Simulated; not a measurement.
Reactions of `C[N](C)[Hf]([OH])([N](C)C)[N](C)C`.

Gas-phase electronic energies from the program, PBE0-D4/def2-TZVP geometries. CBS: MP2 limit from def2 TZ/QZ plus the TZ coupled-cluster correction, frozen cores. This one scheme is used for every species. DFT in def2-TZVPP. def2 core potentials past Kr. For Br, Hf, I, Se outer-core shells are correlated without core-valence functions, which leaves a few kJ/mol of doubt a bond. Scalar relativity is left out up to krypton. One conformer a species, not always the lowest.

```json
{"reaction": "`C[N](C)[Hf]([OH])([N](C)C)[N](C)C` + HCl → `C[N](C)[Hf]([Cl])([N](C)C)[N](C)C` + H₂O", "PBE0-D4 (kJ/mol)": "-64", "r2SCAN-D4 (kJ/mol)": "-63", "MP2/CBS(def2) (kJ/mol)": "-70", "CCSD/CBS(def2) (kJ/mol)": "-62", "CCSD(T)/CBS(def2) (kJ/mol)": "-65"}
{"reaction": "`C[N](C)[Hf]([OH])([N](C)C)[N](C)C` + HBr → `C[N](C)[Hf]([Br])([N](C)C)[N](C)C` + H₂O", "PBE0-D4 (kJ/mol)": "-69", "r2SCAN-D4 (kJ/mol)": "-67", "MP2/CBS(def2) (kJ/mol)": "-81", "CCSD/CBS(def2) (kJ/mol)": "-71", "CCSD(T)/CBS(def2) (kJ/mol)": "-73"}
{"reaction": "`C[N](C)[Hf]([OH])([N](C)C)[N](C)C` + HCl → `C[N](C)[Hf]([OH])([Cl])[N](C)C` + dimethylamine", "PBE0-D4 (kJ/mol)": "-123", "r2SCAN-D4 (kJ/mol)": "-124", "MP2/CBS(def2) (kJ/mol)": "-119", "CCSD/CBS(def2) (kJ/mol)": "-122", "CCSD(T)/CBS(def2) (kJ/mol)": "-117"}
{"reaction": "`C[N](C)[Hf]([OH])([N](C)C)[N](C)C` + HI → `C[N](C)[Hf]([I])([N](C)C)[N](C)C` + H₂O", "PBE0-D4 (kJ/mol)": "-63", "r2SCAN-D4 (kJ/mol)": "-59", "MP2/CBS(def2) (kJ/mol)": "-84", "CCSD/CBS(def2) (kJ/mol)": "-65", "CCSD(T)/CBS(def2) (kJ/mol)": "-70"}
{"reaction": "`C[N](C)[Hf]([OH])([N](C)C)[N](C)C` + H–F → `C[N](C)[Hf]([F])([N](C)C)[N](C)C` + H₂O", "PBE0-D4 (kJ/mol)": "-61", "r2SCAN-D4 (kJ/mol)": "-65", "MP2/CBS(def2) (kJ/mol)": "-53", "CCSD/CBS(def2) (kJ/mol)": "-57", "CCSD(T)/CBS(def2) (kJ/mol)": "-56"}
{"reaction": "`C[N](C)[Hf]([OH])([N](C)C)[N](C)C` + H₂Se → `C[N](C)[Hf]([SeH])([N](C)C)[N](C)C` + H₂O", "PBE0-D4 (kJ/mol)": "-2", "r2SCAN-D4 (kJ/mol)": "3", "MP2/CBS(def2) (kJ/mol)": "-14", "CCSD/CBS(def2) (kJ/mol)": "-1", "CCSD(T)/CBS(def2) (kJ/mol)": "-6"}
```

Largest T1 diagnostic: 0.014, for `C[N](C)[Hf]([F])([N](C)C)[N](C)C`.

Wall times of runs on species here (2 to 30 atoms): PBE0-D4/def2-TZVPP single point (14 runs), 0.15 to 3.4 s each on 2 to 11 threads, plus one NVIDIA H100 GPU for 7 of the runs; r2SCAN-D4/def2-TZVPP single point (14 runs), 0.45 to 4.4 s each on 2 to 11 threads, plus one NVIDIA H100 GPU for 7 of the runs; PBE0-D4/def2-TZVP relaxation (14 runs), 0.65 to 93 s each on 2 to 11 threads, plus one NVIDIA H100 GPU for 7 of the runs; CCSD(T)/def2-TZVPP single point (14 runs), 0.25 s to 3.6 min each on 2 to 11 threads, plus one NVIDIA H100 GPU for 7 of the runs. The processor was AMD EPYC 7R13 (where recorded). Some hosts and some GPUs were shared, so the times are rough. The program was a development build.
